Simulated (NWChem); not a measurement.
```csv
,SMILES,formula,geometry optimised at
A,[SH][Zn][GeH3],ZnGeH4S,B3LYP/6-31G* (spherical d)
B,COB(S)Cl,CH4BClOS,B3LYP/6-31G* (spherical d)
C,[Mg]([OH])[CH3],CH4MgO,PBE-D3(BJ)/def2-SVP
D,O1C(F)=C(F)OC1,C3H2F2O2,PBE0/def2-SVP
```

Question: Rank by dipole moment, lowest first, as NWChem gives it at KT2/def2-SVP. Flexible species stand in one conformer each, which need not be the lowest.

Answer: C (0.77 D), A (1.19 D), D (1.46 D), B (1.75 D)
